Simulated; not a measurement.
Valence configurations of No (all share [Rn]). Calculated with a radial shooting solver on a logarithmic mesh with Libxc functionals: Dirac Kohn-Sham, PBEsol, spin-unpolarised, spherical densities, finite nucleus; open shells are shared between the two j in proportion to 2j + 1; Fermi nuclear charge, rms radius 5.9 fm (estimated from 0.836 A^(1/3) + 0.57 fm). Energies are relative to 5f14 7s2; eigenvalues in eV.

valence               E (eV)  e(5f5/2)  e(5f7/2)  e(6d3/2)  e(6d5/2)  e(7p1/2)
5f14 7s2               0.000    -6.995    -4.663         -         -         -
5f14 7s1.5 7p0.5       1.699    -8.017    -5.682         -         -    -1.778
5f13.5 6d0.5 7s2       3.186    -9.696    -7.306    -1.258    -0.754         -
5f14 7s1 7p1           3.476    -8.961    -6.625         -         -    -2.216
5f14 6d1 7s1           3.832    -7.333    -5.000    -0.881    -0.529         -
5f13 6d1 7s2           7.359   -12.190    -9.743    -1.857    -1.225         -
5f13 6d0.5 7s2 7p0.5   7.595   -13.428   -10.979    -2.692    -1.985    -2.226
5f13 7s2 7p1           8.036   -14.784   -12.332         -         -    -2.721
5f13 6d1 7s1 7p1      11.412   -13.904   -11.455    -3.142    -2.419    -2.590
5f11 6d2.5 7s2 7p0.5  34.803   -23.347   -20.674    -5.017    -3.892    -2.622

NIST lists [Rn] 5f14 7s2 as the ground configuration; this level of theory agrees among the configurations tried. The energies are those of spherical spin-averaged densities, not of single terms.

Cost: 10 timed runs behind this needed 0.3 to 0.35 s of wall time each (median 0.32 s), on one thread (processor not recorded).
